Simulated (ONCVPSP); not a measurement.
# PBE ONCV dataset for Pb (Z = 82), scalar-relativistic all-electron reference.

ONCVPSP 4.0.1 input, shortened (lines: element, Z, core and valence counts, functional; n l f; lmax; l rc ep ncon nbas qcut; lloc lpopt rc5 dvloc0; l nproj debl; icmod fcfact rcfact), PBE, scalar-relativistic:

```
  Pb 82.00   11    4        4      upf
    1    0    2.00
    2    0    2.00
    2    1    6.00
    3    0    2.00
    3    1    6.00
    3    2   10.00
    4    0    2.00
    4    1    6.00
    4    2   10.00
    5    0    2.00
    5    1    6.00
    4    3   14.00
    5    2   10.00
    6    0    1.50
    6    1    2.50
    3
    0    1.95    0.00    4    8    3.40
    1    2.30    0.00    4    8    3.20
    2    1.95    0.00    4    8    7.50
    3    0.95    0.00    5    9   19.60
    4    5    0.80    0.00
    0    2    3.80
    1    3    3.90
    2    1    2.80
    3    2    3.40
    0    0.00    0.00
```

All-electron outer shells of the reference configuration (PBE, scalar-relativistic, ld1.x):

```json
{"shell": "5s", "level (eV)": "-145.09", "outermost node (bohr)": "0.45", "outermost maximum (bohr)": "0.79"}
{"shell": "4f", "level (eV)": "-133.82", "outermost node (bohr)": "–", "outermost maximum (bohr)": "0.35"}
{"shell": "5p", "level (eV)": "-86.76", "outermost node (bohr)": "0.49", "outermost maximum (bohr)": "0.88"}
{"shell": "5d", "level (eV)": "-22.04", "outermost node (bohr)": "0.52", "outermost maximum (bohr)": "1.07"}
{"shell": "6s", "level (eV)": "-12.61", "outermost node (bohr)": "1.01", "outermost maximum (bohr)": "1.95"}
{"shell": "6p", "level (eV)": "-3.87", "outermost node (bohr)": "1.18", "outermost maximum (bohr)": "2.63"}
```

Task: Does the generator finish with these settings?

Result: No. ONCVPSP 4.0.1 stopped with "ERROR pspot: first pseudo wave function has node, program will stop": the optimised pseudo-wave of the first projector has a node, so the radial equation cannot be inverted for a potential. It happened in the s channel.

Cost: the ONCVPSP run behind this lasted 0.36 s of wall time on one thread (processor not recorded).
